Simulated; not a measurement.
A set of 12 reactions (group exchange), with CCSD(T)/CBS values in kJ/mol:

```json
{"reaction": "`N[SiH2]N[SiH2]Cl` + `[SiH3]/C=C\\S` → `[SiH3][SiH2]N[SiH2]Cl` + `N/C=C\\S`", "ΔE": "106.4"}
{"reaction": "`CBNBN` + `O=CC(F)S` → `CBC(F)S` + `NBNC=O`", "ΔE": "67.6"}
{"reaction": "`[SiH3][SiH2]S` + `[SbH3]` → `[SiH3][SbH2]` + `[SiH3]S`", "ΔE": "-35.2"}
{"reaction": "`CNB(N)O` + `C#N` → `N#CB(N)O` + CH₃NH₂", "ΔE": "23.0"}
{"reaction": "`O[CH2][SnH3]` + `C=C` → `C=[CH][SnH3]` + CH₃OH", "ΔE": "-16.7"}
{"reaction": "`C=[CH][SnH2][F]` + `BCl` → `C=CBCl` + `[F][SnH3]`", "ΔE": "-38.6"}
{"reaction": "`CO[SiH](F)[SeH]` + `C#CN` → `NC#C[SeH]` + `CO[SiH2]F`", "ΔE": "104.1"}
{"reaction": "`N#CB(N)O` + `CCl` → `N#CCCl` + `NBO`", "ΔE": "86.5"}
{"reaction": "`[AlH2][SiH]([SiH3])[SiH3]` + `C/C(Br)=C\\F` → `F[SiH]([SiH3])[SiH3]` + `C/C(Br)=[CH]\\[AlH2]`", "ΔE": "-192.7"}
{"reaction": "`B[SiH2][SiH2][SiH3]` + GeH₄ → `[SiH3][SiH2][SiH2][GeH3]` + BH₃", "ΔE": "-33.2"}
{"reaction": "`CSB[SiH3]` + `CC[SiH3]` → `CC[SiH2][SiH3]` + `BSC`", "ΔE": "-9.8"}
{"reaction": "`C[SiH2]B1N[SiH2]1` + `[CH3][AlH][Cl]` → `C[SiH2][Al]([CH3])[Cl]` + `B1N[SiH2]1`", "ΔE": "-5.2"}
```

Calculated with an electronic-structure code (gas phase, PBE0-D4/def2-TZVP geometries, no zero-point term in ΔE). CCSD(T)/CBS is the MP2 limit (def2-TZVPP, def2-QZVPP) plus CCSD(T) − MP2 in def2-TZVPP, frozen cores. This one scheme is used for every species. Double bonds are as drawn, so ΔE can hold a change between cis and trans. DFT in def2-TZVPP. B3LYP here is the variant with VWN-RPA as its local correlation; programs differ in this. def2 core potentials past Kr. For Br, Ge, Sb, Se, Sn outer-core shells are correlated without core-valence functions, which leaves a few kJ/mol of doubt a bond. Scalar relativity is left out up to krypton. One conformer a species, not always the lowest. Close contacts that the SMILES don't draw, and that count in the energies: S···B 2.17 Å in `CBC(F)S`.

Q: Give the mean, mean absolute and largest difference (level minus CCSD(T)/CBS, kJ/mol) for: PBE0-D4, B3LYP-D4, ωB97X-V, ωB97M-V, B3LYP, HF/def2-TZVPP, MP2/def2-TZVPP, SCS-MP2/def2-TZVPP, CCSD/def2-TZVPP, CCSD(T)/def2-TZVPP, HF/def2-QZVPP, HF/CBS(def2), MP2/CBS(def2), CCSD/CBS(def2). (Best estimate.)

A: the program gave:
```
             level  mean  mean absolute  largest
           PBE0-D4  -3.5            9.9     24.9
          B3LYP-D4  -2.6            5.0    -11.0
           ωB97X-V  -1.7            5.3    -14.0
           ωB97M-V  -1.0            2.9     -8.4
             B3LYP  -2.9            6.0    -16.0
     HF/def2-TZVPP  -1.0            5.5     17.1
    MP2/def2-TZVPP  -2.3            4.2     -9.2
SCS-MP2/def2-TZVPP  -1.7            3.9    -13.2
   CCSD/def2-TZVPP  -0.1            2.5     -8.7
CCSD(T)/def2-TZVPP  -0.3            2.8     -9.2
     HF/def2-QZVPP  -0.9            6.1     17.8
      HF/CBS(def2)  -0.9            6.1     17.9
     MP2/CBS(def2)  -2.0            4.3    -15.3
    CCSD/CBS(def2)   0.3            1.0      4.7
```

The largest T1 diagnostic in the set is 0.015, for `NBNC=O` (customary mark 0.02).

CCSD(T)/CBS is a level of theory with its own doubt, and the functionals carry their triple-zeta basis error, so these figures describe this set and don't rank the functionals.

Wall times of runs on species here (3 to 14 atoms): PBE0-D4/def2-TZVPP single point (47 runs), 0.3 to 8 s each on 2 to 8 threads; wB97X-V/def2-TZVPP single point (47 runs), 0.85 to 17 s each on 2 to 8 threads; CCSD(T)/def2-QZVPP single point (11 runs), 3.6 s to 2.9 min each on 2 threads, plus one NVIDIA H100 GPU for 3 of the runs; wB97M-V/def2-TZVPP single point (47 runs), 0.95 to 24 s each on 2 to 8 threads; MP2/def2-QZVPP single point (36 runs), 3.6 to 47 s each on 2 to 8 threads; PBE0-D4/def2-TZVP vibrational analysis (40 runs), 3.1 s to 6.3 min each on 2 to 8 threads. They ran on various AMD EPYC, Arm Neoverse and Intel Xeon processors (where recorded). Some hosts and some GPUs were shared, and the program was a development build.
